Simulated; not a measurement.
# Energy profile

The step: C₂H₈BN ([CH3][BH][NH][CH3]) → CH₅N ([CH3][NH2]) + CH₃B ([BH][CH2]) (still joined by a long B–N bond); bonds formed: N2–H5; bonds broken: C4–H5; bonds weakened to dative contacts: B1–N2 (atoms numbered as in the saddle structure below).

```xyz
12
angstrom
B 0.1060 -0.3772 1.1003
N 0.0781 0.8237 0.1148
C -0.8460 0.8851 -1.0040
C 0.7283 -1.5110 0.4307
H 1.0897 -0.0376 0.1058
H -0.0057 -0.1589 2.2695
H 0.2346 1.7176 0.5553
H -0.8246 -0.0624 -1.5410
H -0.5617 1.6760 -1.7008
H -1.8757 1.0597 -0.6719
H 1.1612 -2.3355 0.9875
H 0.7158 -1.6795 -0.6462
```

Electronic energies by CCSD(T) at an estimated basis limit (MP2 extrapolated from triple and quadruple zeta, plus CCSD(T) − MP2 in triple zeta), on PBE0-D4/def2-TZVP structures; C2H8BN, closed shell; no counterpoise correction. Basis: def2-TZVPP and def2-QZVPP; cores frozen in the correlated methods. Extrapolation: Hartree–Fock as exp(−7.88 √X), correlation as X^−2.97.

Give the profile in eV, counted from the start structure. (Judge from chemistry; the value comes from the calculation.)

By the calculation:
```json
{"point": "start structure", "eV": "0.000"}
{"point": "saddle", "eV": "3.344"}
{"point": "end structure", "eV": "1.902"}
{"point": "separated: CH3B (linked as [BH][CH2]; B1, C4, H6, H11, H12; singlet) + CH5N (linked as [CH3][NH2]; N2, C3, H5, H7, H8, H9, H10; singlet)", "eV": "3.582"}
```

The T1 diagnostic stays at or below 0.015.

For scale, one of the runs: CCSD(T)/def2-TZVPP, 236 basis functions, launched by `dft run in.yaml --threads 4 --pin off --events-out ev --progress --plain --max-ram 9574MiB`. Time: 92 s of wall clock on 4 CPU threads of an Intel Xeon; the host was shared. Peak host memory: 4.5 GiB.
